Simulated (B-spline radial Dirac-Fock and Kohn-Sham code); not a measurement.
**Energy-loss ionisation edge N1 (4s) of Rf**

System: atomic rutherfordium in the configuration 1s2 2s2 2p6 3s2 3p6 3d10 4s2 4p6 4d10 4f14 5s2 5p6 5d10 5f14 6s2 6p6 6d2 7s2 (predicted ground configuration). The computed values come from an atomic code on a B-spline grid: the first Born approximation with generalised oscillator strengths from a Dirac-Hartree-Slater potential (longitudinal and transverse terms; continuum final states only, so no white lines or fine structure). The edge is taken at 2237.0 eV (orbital energy of the model).

Generalised oscillator strength df/dE of the whole subshell in 10⁻³ per eV, against momentum transfer:

```tsv
q (1/a₀)	10 eV above	30 eV above	125 eV above	300 eV above
0.0400	0.140	0.137	0.133	0.123
0.0695	0.140	0.137	0.133	0.123
0.121	0.140	0.137	0.133	0.123
0.210	0.140	0.137	0.133	0.123
0.365	0.140	0.138	0.133	0.123
0.634	0.141	0.139	0.134	0.124
1.10	0.143	0.142	0.136	0.126
1.91	0.149	0.149	0.143	0.132
3.33	0.163	0.168	0.165	0.153
5.78	0.190	0.207	0.235	0.227
10.0	0.238	0.237	0.345	0.387
17.5	0.0691	0.0900	0.133	0.167
30.3	0.000520	0.000535	0.000547	0.000573
```

As q goes to zero the values tend to the optical oscillator strength. At 300 eV above the edge the largest value on this grid is at q = 10.0 per a₀; a free electron at rest would take up the loss of 2537 eV at q = 13.7 per a₀, where the Bethe ridge forms once the loss is well above the edge energy.
